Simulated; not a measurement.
All-electron atom: the californium ion Cf2+ in [Rn] 5f9 7s1 (not the ground configuration). Method: Dirac Kohn-Sham, LDA (Slater exchange, Perdew-Wang correlation), spin-unpolarised, spherical densities, finite nucleus; open shells fill j = l - 1/2 first; Fermi nuclear charge, rms radius 5.84 fm (estimated from 0.836 A^(1/3) + 0.57 fm); computed with a radial shooting solver on a logarithmic mesh with Libxc functionals.

Spin-orbit splittings of the eigenvalues, e(l+1/2) - e(l-1/2), with zeta = 2 splitting/(2l+1) and mean radii in bohr:

shell,occ.,splitting (eV),zeta (eV),<r> j=l-1/2,<r> j=l+1/2
2p,6,5260,3507,0.04102,0.05209
3p,6,1232,821.2,0.1250,0.1448
3d,10,240.5,96.22,0.1244,0.1301
4p,6,331.6,221.0,0.2859,0.3242
4d,10,59.53,23.81,0.3184,0.3295
4f,14,16.32,4.663,0.3132,0.3185
5p,6,84.86,56.57,0.6082,0.6892
5d,10,12.63,5.053,0.7568,0.7847
5f,9,1.725,0.4928,1.122,1.157
6p,6,13.77,9.183,1.433,1.684

The run behind this took 0.26 s (wall time) on one thread (processor not recorded).
